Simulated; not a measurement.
A set of 12 reactions (substitution), with CCSD(T)/CBS values in kJ/mol:

| reaction | ΔE |
| --- | --- |
| `C[SiH]1[SiH2][Se]1` + `C[NH][Zr]([NH]C)([NH]C)[NH]C` → `C[NH][Zr]([NH]C)([NH]C)[N](C)C` + `[SiH2]1[SiH2][Se]1` | 68.1 |
| `CCSSC` + `C[NH][Al]([Cl])[Cl]` → `CC[N](C)[Al]([Cl])[Cl]` + `CSS` | 31.8 |
| `CC(C)COC(=O)CCCl` + `[OH][GaH][SeH]` → `C[O][GaH][SeH]` + `CCCOC(=O)CCCl` | 63.8 |
| `N#[C][Sn]([F])([Cl])[Cl]` + `C[SeH]` → `C[Se]C#N` + `[F][SnH]([Cl])[Cl]` | 20.9 |
| `FCC(Br)I` + H–F → `FC(Br)I` + `CF` | 77.4 |
| `N=C(F)S` + NH₃ → `N=C(N)F` + H₂S | -35.6 |
| `CC(C)CF` + `[OH][Ge][OH]` → `CC(C)[O][Ge][OH]` + `CF` | 43.2 |
| `CB[Te]C` + `SB(Cl)Cl` → `CSB(Cl)Cl` + `B[Te]C` | 47.6 |
| `C=[N][SnH2][CH3]` + `[NH2][W]([OH])(=[S])=[S]` → `C[O][W]([NH2])(=[S])=[S]` + `C=[N][SnH3]` | 78.6 |
| `c1cc[c]([GeH2][c]2ccccc2)cc1` + CH₃OH → `COc1ccccc1` + `[GeH3][c]1ccccc1` | 42.1 |
| `CC(C)(C)C(=O)O` + NH₃ → `CC(C)(C)C(N)=O` + H₂O | 3.5 |
| `NCCCF` + `OCF` → `FCCOCF` + CH₃NH₂ | 42.4 |

Gas-phase electronic energies from the program, PBE0-D4/def2-TZVP geometries. CCSD(T)/CBS adds triple-zeta CCSD(T) − MP2 to the extrapolated MP2 energy (def2 sets, frozen cores). This one scheme is used for every species. Functionals use def2-TZVPP. B3LYP here is the variant with VWN-RPA as its local correlation; programs differ in this. def2 core potentials past Kr. For Br, Ga, Ge, I, Se, Sn, Te, W, Zr outer-core shells are correlated without core-valence functions, which leaves a few kJ/mol of doubt a bond. Scalar relativity is left out up to krypton. One conformer a species, not always the lowest.

(1) Give the mean, mean absolute and largest difference (level minus CCSD(T)/CBS, kJ/mol) for: PBE-D4, r2SCAN-D4, PBE0-D4, B3LYP-D4, ωB97X-V, PBE, MP2/def2-TZVPP, CCSD/def2-TZVPP, CCSD(T)/def2-TZVPP, HF/def2-QZVPP, SCS-MP2/def2-QZVPP, HF/CBS(def2), MP2/CBS(def2), CCSD/CBS(def2). (Best estimate.)

The largest T1 diagnostic in the set is 0.022, for `[NH2][W]([OH])(=[S])=[S]` (customary mark 0.02).

CCSD(T)/CBS is a level of theory with its own doubt, and the functionals carry their triple-zeta basis error, so these figures describe this set and don't rank the functionals.

Results:

(1) The calculation gave: 
```
             level  mean  mean absolute  largest
            PBE-D4  -7.3            7.5    -23.5
         r2SCAN-D4  -6.6            7.8    -23.1
           PBE0-D4  -5.5            6.0    -14.8
          B3LYP-D4  -8.1            8.1    -23.2
           ωB97X-V  -6.5            7.1    -18.7
               PBE  -7.7            9.1    -29.7
    MP2/def2-TZVPP   1.6            2.8      8.3
   CCSD/def2-TZVPP  -2.4            3.8     -8.0
CCSD(T)/def2-TZVPP  -2.2            3.0     -7.9
     HF/def2-QZVPP  -8.6           11.4    -26.3
SCS-MP2/def2-QZVPP  -0.1            1.2      4.4
      HF/CBS(def2)  -8.6           11.4    -26.4
     MP2/CBS(def2)   3.9            5.0     11.7
    CCSD/CBS(def2)  -0.2            1.4     -4.3
```

Wall times of runs on species here (2 to 28 atoms): PBE-D4/def2-TZVPP single point (46 runs), 0.2 to 15 s each on 2 to 11 threads, plus one NVIDIA H100 GPU for 11 of the runs; B3LYP-D4/def2-TZVPP single point (46 runs), 0.25 to 11 s each on 2 to 11 threads, plus one NVIDIA H100 GPU for 11 of the runs; wB97X-V/def2-TZVPP single point (46 runs), 0.4 to 16 s each on 2 to 11 threads, plus one NVIDIA H100 GPU for 11 of the runs; CCSD(T)/def2-QZVPP single point (6 runs), 0.75 to 87 s each on 2 threads; PBE0-D4/def2-TZVP relaxation (46 runs), 0.6 s to 2.1 min each on 2 to 11 threads, plus one NVIDIA H100 GPU for 12 of the runs; PBE0-D4/def2-TZVP vibrational analysis (34 runs), 0.8 s to 4.5 min each on 2 to 8 threads, plus one NVIDIA H100 GPU for 3 of the runs. They ran on various AMD EPYC, Arm Neoverse and Intel Xeon processors (where recorded). Some hosts and some GPUs were shared, and the program was a development build.
